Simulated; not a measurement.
Consider the cleavage of the Si–B bond: `CNB[SiH2]O` + `CO[SiH2]S` → `CO[SiH2]S[SiH2]O` + `BNC`.

Isolated molecules relaxed with PBE0-D4/def2-TZVP; ΔE leaves out vibrations. CCSD(T)/CBS adds triple-zeta CCSD(T) − MP2 to the extrapolated MP2 energy (def2 sets, frozen cores). This one scheme is used for every species. DFT in def2-TZVPP. B3LYP here is the variant with VWN-RPA as its local correlation; programs differ in this. Each species was taken in one conformer, which may not be the lowest.

`CNB[SiH2]O`:

Z-matrix (Å, degrees):
```
C
N 1 1.447
H 1 1.094 2 111.3
H 1 1.089 2 109.0 3 119.7
H 1 1.094 2 111.4 3 -120.7
B 2 1.384 1 127.2 3 -120.1
H 2 1.010 1 113.3 3 59.7
Si 6 2.016 2 120.6 1 -178.9
H 6 1.204 2 117.0 1 0.7
O 8 1.662 6 112.9 2 -128.5
H 8 1.498 6 110.1 2 107.9
H 8 1.492 6 112.0 2 -10.6
H 10 0.958 8 116.3 6 -47.7
```

`CO[SiH2]S`:

Z-matrix (Å, degrees):
```
C
O 1 1.410
H 1 1.091 2 108.1
H 1 1.096 2 111.7 3 119.3
H 1 1.095 2 111.3 3 -119.1
Si 2 1.639 1 122.6 3 -170.3
S 6 2.120 2 109.8 1 171.1
H 6 1.488 2 108.6 1 49.0
H 6 1.485 2 111.9 1 -72.6
H 7 1.344 6 94.3 2 -69.2
```

`CO[SiH2]S[SiH2]O`:

Z-matrix (Å, degrees):
```
C
O 1 1.418
H 1 1.090 2 108.0
H 1 1.094 2 111.0 3 119.6
H 1 1.095 2 111.0 3 -119.1
Si 2 1.651 1 121.6 3 174.1
S 6 2.126 2 111.1 1 66.5
H 6 1.484 2 110.7 1 -51.7
H 6 1.479 2 104.2 1 -173.3
Si 7 2.151 6 95.2 2 60.3
O 10 1.637 7 111.8 6 -56.0
H 10 1.485 7 107.6 6 66.4
H 10 1.478 7 106.9 6 -173.9
H 11 0.965 10 115.1 7 45.9
```

`BNC`:

Cartesian coordinates in Å:
```
B 1.064 0.860 -0.333
N -0.218 0.343 -0.333
C -0.692 -0.804 0.406
H 1.903 0.330 0.340
H 1.298 1.823 -1.005
H -0.927 0.786 -0.897
H 0.134 -1.218 0.985
H -1.495 -0.533 1.098
H -1.068 -1.586 -0.262
```

```tsv
level	ΔE (kJ/mol)
PBE-D4	-108.5
ωB97M-V	-117.6
PBE	-100.0
B3LYP	-100.4
MP2/def2-TZVPP	-122.5
SCS-MP2/def2-QZVPP	-117.0
MP2/CBS(def2)	-125.5
CCSD/CBS(def2)	-110.7
```

Task: What does CCSD(T)/CBS give? (Estimate.)

Result: the program gave: -113.8 kJ/mol. The listed levels differ from it by 5.3, -3.8, 13.8, 13.4, -8.7, -3.2, -11.7, 3.1 kJ/mol.

Largest T1 diagnostic among the species: 0.013.

In def2-TZVPP, CCSD(T) changes the Hartree–Fock value by −6.4 kJ/mol (the triples alone add −3.1 kJ/mol) and MP2 changes it by −18.1 kJ/mol. From PBE to PBE0 (25 % exact exchange), in def2-TZVPP and without D4, ΔE moves by −3.9 kJ/mol. The D4 term adds −13.7 kJ/mol with B3LYP and −7.4 kJ/mol with PBE0; it sums over pairs of atoms, weighted by their polarisabilities, and B3LYP, whose exchange is more repulsive, gets the larger term.

CCSD(T)/CBS has its own doubt, a few kJ/mol and more with outer-core shells, so smaller differences from it don't rank the levels.

Wall times of runs on species here (9 to 14 atoms): PBE0-D4/def2-TZVPP single point (4 runs), 0.85 to 4.9 s each on 2 to 4 threads, plus one NVIDIA H100 GPU for one of the runs; MP2/def2-QZVPP single point (3 runs), 4.6 to 45 s each on 2 to 4 threads, plus one NVIDIA H100 GPU for one of the runs; wB97M-V/def2-TZVPP single point (4 runs), 3 to 20 s each on 2 to 4 threads, plus one NVIDIA H100 GPU for one of the runs; B97M-V/def2-TZVPP single point (3 runs), 2.5 to 17 s each on 2 to 4 threads; CCSD(T)/def2-QZVPP single point, 14 s on one NVIDIA H100 GPU, with 2 threads; PBE0-D4/def2-TZVP vibrational analysis (3 runs), 28 s to 4.8 min each on 2 to 4 threads, plus one NVIDIA H100 GPU for one of the runs. They ran on various AMD EPYC and Arm Neoverse processors. The hosts and some GPUs were shared, so the times are rough. The program was a development build.
